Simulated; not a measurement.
Abridged output of a molecular run:

```
Functional definition: HF
1729 factors; integrals over basis functions are off by at most 1.1e-3 eV
mean field evaluation 1: about -26779.6309 eV, gradient 3.5e1 eV
mean field evaluation 2: about -26780.0131 eV, gradient 3.6e1 eV
mean field evaluation 4: about -26783.6413 eV, gradient 5.0e0 eV
mean field evaluation 8: about -26783.7446 eV, gradient 3.1e-1 eV
mean field evaluation 16: about -26783.7452 eV, gradient 1.4e-6 eV
mean field -26783.74518025 eV, -984.2844806997 hartree, gradient 1.4e-6 eV, S^2 0.000000; 0 other end points of the search recorded, 0 dependent functions left out
17 core orbitals not correlated: weight in the atoms' cores, before any rotation towards them, 1.000 or more for the frozen orbitals, at most 0.000 for the correlated occupied ones
reference -26783.74518025 eV, -984.2844806997 hartree; 15, 15 occupied and 268, 268 virtual orbitals, 1729 factors
second order -20.98731391 eV of doubles, -0.00000000 eV of singles
cycle   1  -21.97285139 eV  change   -9.9e-1 eV  update   1.2e-1
cycle   2  -22.62196990 eV  change   -6.5e-1 eV  update   3.6e-2
cycle   3  -22.76191119 eV  change   -1.4e-1 eV  update   2.0e-2
cycle   4  -22.75090345 eV  change    1.1e-2 eV  update   5.1e-3
cycle   5  -22.74773272 eV  change    3.2e-3 eV  update   2.5e-3
cycle   6  -22.74800967 eV  change   -2.8e-4 eV  update   7.2e-4
cycle   7  -22.74760489 eV  change    4.0e-4 eV  update   3.1e-4
cycle   8  -22.74755851 eV  change    4.6e-5 eV  update   9.9e-5
cycle   9  -22.74762122 eV  change   -6.3e-5 eV  update   4.0e-5
cycle  10  -22.74761863 eV  change    2.6e-6 eV  update   1.5e-5
perturbative correction -0.91036852 eV, -0.0334554261 hartree
Total energy: -26807.40316740 eV, -985.1538956916 hartree
```

Its atoms:

Z-matrix (Å, degrees):
```
C
Si 1 1.917
O 1 1.422 2 110.7
H 1 1.098 2 110.0 3 122.8
H 1 1.093 2 111.0 3 -119.3
Si 2 2.342 1 99.0 3 -35.4
H 2 1.488 1 110.9 3 -158.3
H 2 1.488 1 109.8 3 81.1
Si 3 1.660 1 120.5 2 52.9
H 6 1.486 2 113.9 1 128.5
H 6 1.487 2 113.8 1 -104.4
H 9 1.492 3 110.7 1 79.9
H 9 1.483 3 106.5 1 -161.6
```

Task: Which basis set was used?
A. cc-pV(Q+d)Z
B. def2-TZVPP
C. def2-SVP
D. def2-QZVPP

Result: B. It gives 300 functions.

Task: Write the keys of the input that set method, charge and spin (a neutral closed shell needs none for the last two).

Result: 
```yaml
correlation: {method: ccsd_t}
```

Wall times of runs on this molecule (13 atoms): CCSD(T)/def2-SVP single point, 5.5 s; CCSD(T)/def2-TZVPP single point, 3.1 min. They ran on 4 threads of Intel Xeon Platinum 8375C. The hosts were shared, and the program was a development build.
